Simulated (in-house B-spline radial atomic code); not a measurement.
Ionisation energies along the 26-electron series, configuration [Ar] 3d8, as differences of self-consistent energies. Dirac energy differences include first-order Breit, QED and recoil terms. NIST's values go from ground level to ground level; the uncertainty of those that are theory runs from under 0.1 % in few-electron ions to several per cent in heavy many-electron ones. Computed with a B-spline radial code for spherical atoms: Dirac-Hartree-Fock, average of the configuration, finite nuclei.

```
  ion  configuration after  ionisation energy (eV)  IE/(q+1)² (eV)  Breit and QED recoil part (eV)  tabulated value (eV)    tabulated kind  computed minus tabulated (eV)
 U66+             [Ar] 3d7                  7814.9          1.7409                          -8.219                  7730  tabulated theory                             85
Np67+             [Ar] 3d7                       ?               ?                               ?                     ?  tabulated theory                              ?
Pu68+             [Ar] 3d7                  8265.1           1.736                         -8.9472                  8170  tabulated theory                             95
Am69+             [Ar] 3d7                  8495.0          1.7337                         -9.3271                  8390  tabulated theory                            105
Cm70+             [Ar] 3d7                  8728.2          1.7314                         -9.7175                  8620  tabulated theory                            108
Bk71+             [Ar] 3d7                       ?               ?                               ?                     ?  tabulated theory                              ?
Cf72+             [Ar] 3d7                  9204.3          1.7272                         -10.532                  9090  tabulated theory                            114
```

Problem. Fill in the row of Np67+.

Solution. ionisation energy (eV): 8038.3; IE/(q+1)² (eV): 1.7384; Breit and QED recoil part (eV): -8.5778; tabulated value (eV): 7950; computed minus tabulated (eV): 88.

Problem. Fill in the row of Bk71+.

Solution. ionisation energy (eV): 8964.7; IE/(q+1)² (eV): 1.7293; Breit and QED recoil part (eV): -10.119; tabulated value (eV): 8850; computed minus tabulated (eV): 115.

Where a p, d or f electron is removed, the computed value is a mean over both j, so part of the spin-orbit splitting enters the gap to the tabulated one, beside averaging over terms, missing correlation and the tabulated value's own uncertainty.

Time and hardware: 14 timed runs behind this took 0.34 to 0.84 s of wall time each (median 0.56 s), on one thread (processor not recorded).
